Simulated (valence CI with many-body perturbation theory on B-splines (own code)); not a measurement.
# Ra38+: one-electron terms

Method: valence CI with perturbative core correlation (CI+MBPT): four valence electrons over a frozen Dirac-Fock core [Kr] 4d10, a basis of 7 s, 7 p, 7 d, 7 f, 4 g, 2 h functions for each j, with the one-electron correlation potential Σ1 (screened to all orders), the two-electron term Σ2, the three-electron term Σ3, Breit, model QED; selected single and double excitations, second order for the rest, scaled by the run's own slope (own B-spline code, finite nucleus).

The last digits are not significant, and no measured levels were compared; by estimate large intervals hold to a few tenths of a per cent, small ones and those within an open d or f shell to about a per cent. Excitations out of the core, of the other parity, are not computed and may begin above about 227 eV (a cautious bound); beyond it only levels of the ground parity were kept, without lifetimes.

These are the spectroscopic orbitals of the CI (the correlating ones are not listed), shaped by the core and the other valence electrons. h is the expectation value of the core's Dirac-Fock operator, without the valence repulsion; Σ1 is computed up to l = 3 at one energy for each symmetry, that of its lowest orbital but kept below the first core excitation, so for empty shells it is not the orbital's own correlation shift; Breit and QED include the response of the core.

| Orbital | h (hartree) | Σ1 (cm⁻¹) | Breit (cm⁻¹) | QED (cm⁻¹) | ⟨r⟩ (bohr) |
| --- | --- | --- | --- | --- | --- |
| 5s1/2 | -55.126 | -21034 | 8664 | 6817 | 0.5980 |
| 6s1/2 | -34.998 | -7134 | 4207 | 3345 | 0.9439 |
| 7s1/2 | -24.268 | -3551 | 2396 | 1942 | 1.361 |
| 5p1/2 | -52.624 | -19805 | 13036 | 560 | 0.6085 |
| 6p1/2 | -33.704 | -7193 | 6724 | 295 | 0.9580 |
| 7p1/2 | -23.5 | -3622 | 3839 | 173 | 1.385 |
| 5p3/2 | -49.585 | -15662 | 6826 | 976 | 0.6488 |
| 6p3/2 | -32.153 | -6219 | 3624 | 523 | 1.006 |
| 7p3/2 | -22.595 | -3237 | 2382 | 309 | 1.442 |
| 5d3/2 | -45.694 | -15465 | 5125 | -359 | 0.6611 |
| 6d3/2 | -30.083 | -6452 | 2835 | -191 | 1.033 |
| 7d3/2 | -21.363 | -3438 | 1703 | -113 | 1.484 |
| 5d5/2 | -45.073 | -14590 | 3281 | -87.9 | 0.6715 |
| 6d5/2 | -29.757 | -6148 | 1797 | -43.7 | 1.045 |
| 7d5/2 | -21.168 | -3287 | 1099 | -24.7 | 1.499 |
| 4f5/2 | -68.575 | -32438 | 3363 | -1147 | 0.3277 |
| 5f5/2 | -40.556 | -15008 | 1589 | -349 | 0.6705 |
| 4f7/2 | -68.134 | -31424 | 111 | -817 | 0.3312 |
| 5f7/2 | -40.387 | -14654 | 404 | -235 | 0.6740 |
| 5g7/2 | -36.538 |  | -148 | -122 | 0.6497 |
| 5g9/2 | -36.498 |  | -539 | -83.6 | 0.6511 |

Among the shells of the start configuration 4f4, Σ1 is largest in size for 4f5/2, where it is 0.22 % of h.

Lowest root of each symmetry, sizes in configuration state functions:

```
 J  Parity  Roots  Reference  Variational  Second order  Change by selected CI (cm⁻¹)  Change by second order (cm⁻¹)
 0    even      7         30         8086         34115                         -9520                             -3
 1    even     10         72        20896         73405                         -6443                             -1
 2    even     22        116        30922        119017                         -7597                             -2
 3    even     18        126        29764        163906                         -6775                             -7
 4    even     24        137        29657        146288                         -5859                             -8
 5    even     18        120        28588        125880                         -5183                             -5
 6    even     16        100        27431         83763                         -5366                             -3
 7    even     10         70        24079         98985                         -5503                             -1
 8    even      9         49        17794         43801                         -5616                             -1
 9    even      3         26        11268         49082                         -5500                             -2
10    even      3         14         7967         30754                         -5704                             -1
 0     odd      2         22         5900         25601                         -8556                             -5
 1     odd      8         61        19376        112066                         -8026                             -7
 2     odd     13         87        28438        170083                         -8394                             -8
 3     odd     14         99        31995        184865                         -8796                            -12
 4     odd     14         98        31988        219592                         -6805                            -10
 5     odd     12         86        31882        204998                         -7477                             -7
 6     odd      8         66        26061        160088                         -7007                             -7
 7     odd      6         44        20857        111884                         -7082                             -7
 8     odd      4         25        14722         93367                         -7197                             -7
 9     odd      1         12         7416         31139                         -7442                             -7
```

Timing: the calculation behind this needed 3.3 min (wall time) on one thread of Intel Xeon at 2.3 GHz. The host was shared with other jobs.
